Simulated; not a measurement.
Q: Am I, 95 electrons, occupied as [Rn] 5f7 7s2 (the NIST ground configuration). Calculated with a radial shooting solver on a logarithmic mesh with Libxc functionals: Dirac Kohn-Sham, PBE, spin-unpolarised, spherical densities, point nucleus; open shells fill j = l - 1/2 first. Some entries of the table are withheld. Estimate them.

orbital,occ.,eigenvalue (Ry),<r> (bohr),<r^2> (bohr^2)
1s1/2,2,-9212.016,0.01299,0.0002382
2s1/2,2,-1741.400,0.05371,0.003492
2p1/2,2,-1680.213,0.04332,0.002391
2p3/2,4,-1349.538,0.05398,0.003553
3s1/2,2,-443.9513,0.1401,0.02262
3p1/2,2,-416.2658,0.1314,0.02027
3p3/2,4,-339.4196,0.1505,0.02636
3d3/2,4,-296.4029,0.1295,0.01969
3d5/2,6,-281.1153,0.1351,0.02130
4s1/2,2,(1),0.3036,0.1042
4p1/2,2,-102.5474,0.3015,0.1036
4p3/2,4,-82.18808,0.3388,0.1304
4d3/2,4,-62.43095,(2),0.1287
4d5/2,6,-58.73096,(3),0.1370
4f5/2,6,-32.72724,0.3314,0.1282
4f7/2,8,-31.73655,0.3367,0.1322
5s1/2,2,-25.78097,0.6266,0.4391
5p1/2,2,-20.79278,0.6496,0.4740
5p3/2,4,-15.79282,0.7294,0.5973
5d3/2,4,-8.53547,0.8097,0.7448
5d5/2,6,-7.79265,0.8377,0.7975
6s1/2,2,-3.69675,1.390,2.162
6p1/2,2,-2.25975,(4),2.746
6p3/2,4,-1.48597,(5),3.785
7s1/2,2,-0.28464,4.089,19.01
5f5/2,6,-0.20235,1.353,(6)
5f7/2,1,-0.11897,1.426,(7)

A: 
(1) 4s1/2 eigenvalue (Ry): -115.1158
(2) 4d3/2 <r> (bohr): 0.3342
(3) 4d5/2 <r> (bohr): 0.3451
(4) 6p1/2 <r> (bohr): 1.561
(5) 6p3/2 <r> (bohr): 1.829
(6) 5f5/2 <r^2> (bohr^2): 2.366
(7) 5f7/2 <r^2> (bohr^2): 2.702

The run behind this took 0.26 s (wall time) on one thread (processor not recorded).
